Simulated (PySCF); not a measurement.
## Electron correlation in Ds(96+) (darmstadtium, charge +96)

[Ne] 3s2 3p2, high-spin 3P determinant. Calculation: PySCF 2.14, in an even-tempered Gaussian basis (16 s from 41 bohr⁻², ratio 2.5; 10 p from 54 bohr⁻², ratio 2.5; 4 d from 200 bohr⁻², ratio 2.7; 4 f from 300 bohr⁻², ratio 2.7); no relativity, point nucleus. Frozen: 1s2; 12 electrons correlated; the 17 highest virtual orbitals of each spin left out.

```tsv
level	correlation energy (mhartree)
CCSD	-605.95
(T)	-1.08
CCSD(T)	-607.03
```

Diagnostics: T1 = 0.00047, D1 = 0.0020, largest double amplitude 0.082.

Problem. Is a single reference adequate?

Solution. Mostly. T1 lies below 0.03, but a double amplitude of this size points to a near-degeneracy that CCSD handles and MP2 describes poorly.

At this charge a non-relativistic calculation is a model, useful for the Z dependence of the correlation energy.

Spin-orbit coupling is strong in this species, so the high-spin LS determinant is a model state.
